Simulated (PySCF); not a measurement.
## Radial density of Ra⁶²⁺ (radium, charge +62)

UHF, [Ar] 3d8, high-spin 3F determinant. Calculation: PySCF 2.14, in an even-tempered Gaussian basis (16 s from 18 bohr⁻², ratio 2.5; 10 p from 23 bohr⁻², ratio 2.5; 7 d from 23 bohr⁻², ratio 2.5; 4 f from 91 bohr⁻², ratio 2.7; 3 g from 140 bohr⁻², ratio 2.7); the non-relativistic Hamiltonian (point nucleus).

| r (bohr) | 4πr²ρ (e/bohr) | 4πr²(ρα − ρβ) |
| --- | --- | --- |
| 0.000313 | 0.5694 | 0.0000 |
| 0.000526 | 1.551 | 0.0000 |
| 0.000885 | 4.121 | 0.0000 |
| 0.00149 | 10.48 | -0.0001 |
| 0.00251 | 24.81 | -0.0003 |
| 0.00421 | 52.04 | -0.0005 |
| 0.00709 | 89.42 | -0.0007 |
| 0.0119 | 112.9 | 0.0031 |
| 0.0201 | 104.5 | 0.0623 |
| 0.0337 | 123.6 | 0.6832 |
| 0.0567 | 151.5 | 4.5013 |
| 0.0954 | 110.8 | 13.6145 |
| 0.161 | 110.2 | 11.7963 |
| 0.270 | 16.40 | 1.3134 |
| 0.454 | 0.1239 | 0.0087 |

A non-relativistic calculation at this Z misses sizeable relativistic shifts. Spin-orbit coupling is strong in this species (close to jj coupling), so the high-spin LS determinant is a model state, not a physical level.
